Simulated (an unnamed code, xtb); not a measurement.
One start, two levels: H9Si4 (intended: SMILES [SiH2][SiH]([SiH3])[SiH3]), flat 2D drawing taken as the geometry.

```xyz
13

Si    -1.1047    -1.4427     1.8657
Si    -0.7144     0.1248     0.2016
Si    -0.3241     1.6923    -1.4625
Si     1.4565    -0.6585    -0.0271
H     -2.4173    -1.5093     2.5173
H     -0.1566    -2.4351     2.3837
H     -2.1066     0.6272     0.3483
H     -0.0774     2.6833    -2.5145
H     -1.6982     2.1881    -1.3177
H      1.0685     1.3214    -1.7343
H      2.8279    -1.1534    -0.1716
H      1.8680     0.2631    -1.0872
H      1.3789    -1.7014     0.9984
```
Charge 0, spin multiplicity 2.

With GFN2-xTB as run in xtb the first stationary point (minimum) lies 116.1 kcal/mol below the start; the intended bonds are there; point group C1.

Q: What does B3LYP (VWN5)/def2-TZVP, unrestricted as run in the unnamed code give from the same start?

A: A different structure: the first stationary point (no bound minimum reached, the pieces drift apart (imaginary modes left, in cm⁻¹: 432i, 233i; these belong to the H7Si4 piece, which the symmetry of the start holds flat, at a saddle point)) lies 66.6 kcal/mol below the start; it ends as separated H7Si4 + H2 (closest contact H8···H10 5.8 Å); point group Cs.
Bond lengths (Å): Si1–Si2 2.325, Si1–H5 1.491, Si1–H6 1.489, Si2–Si3 2.323, Si2–Si4 2.291, Si2–H7 1.524, Si3–H8 1.489, Si3–H9 1.491, Si4–H11 1.493, Si4–H13 1.492, H10–H12 0.744; angles (°): Si2–Si1–H5 122.4, Si2–Si1–H6 128.1, H5–Si1–H6 109.5, Si1–Si2–Si3 178.5, Si1–Si2–Si4 89.2, Si1–Si2–H7 90.6, Si3–Si2–Si4 89.3, Si3–Si2–H7 90.9, Si4–Si2–H7 179.7, Si2–Si3–H8 127.5, Si2–Si3–H9 122.9, H8–Si3–H9 109.6, Si2–Si4–H11 127.0, Si2–Si4–H13 126.2 (the first ones only); closest contact between the pieces: H8···H10 5.78. GFN2-xTB: The run left the plane of its flat start without a push: numerical noise or an electronic solution of lower symmetry broke it.
GFN2-xTB: This xTB method has no spin polarisation; the multiplicity only sets the occupations.
B3LYP (VWN5): Another start of this set ends 107.8 kcal/mol lower at this level (the intended structure, SMILES [SiH2][SiH]([SiH3])[SiH3]; C1).
B3LYP (VWN5): <S²> = 0.84.
B3LYP (VWN5): Which piece holds the spin is not read from the run. Bonds are judged by distance (1.2 times the sum of covalent radii, 1.32 for bridging hydrogen, 1.5 where pieces are held stiffly; atoms across a flat four-ring of two O, N, S or halogen bridges, and doubly bridged s-block atoms, are not joined).
